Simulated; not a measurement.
Results of a calculation; reference values are marked as such.
Species: Np+. Configuration: [Rn] 5f5 6d1 (not the ground configuration). Level of theory: scalar-relativistic Kohn-Sham, r2SCAN, spin-unpolarised, spherical densities, finite nucleus; meta-GGA in the generalised Kohn-Sham scheme; Fermi nuclear charge, rms radius 5.7436 fm (a radial shooting solver on a logarithmic mesh with Libxc functionals). Some entries of the table are withheld. Estimate them.

orbital,occ.,eigenvalue (hartree),<r> (bohr)
1s,2,(1),0.01344
2s,2,-823.6289,0.05639
2p,6,-682.0260,0.05269
3s,2,-209.3117,0.1454
3p,6,-169.9642,0.1499
3d,10,(2),0.1365
4s,2,-54.06252,0.3146
4p,6,-41.16837,0.3390
4d,10,-28.28868,0.3518
4f,14,(3),0.3475
5s,2,-12.16113,0.6551
5p,6,-8.16748,0.7368
5d,10,(4),0.8640
6s,2,-1.95409,1.460
6p,6,-1.01637,1.813
5f,5,(5),(6)
6d,1,-0.21788,3.208

Answer. 
(1) 1s eigenvalue (hartree): -4379.033
(2) 3d eigenvalue (hartree): -136.2153
(3) 4f eigenvalue (hartree): -14.73102
(4) 5d eigenvalue (hartree): -3.95535
(5) 5f eigenvalue (hartree): -0.22265
(6) 5f <r> (bohr): 1.514

The calculation behind this took 0.23 s on one thread (processor not recorded).
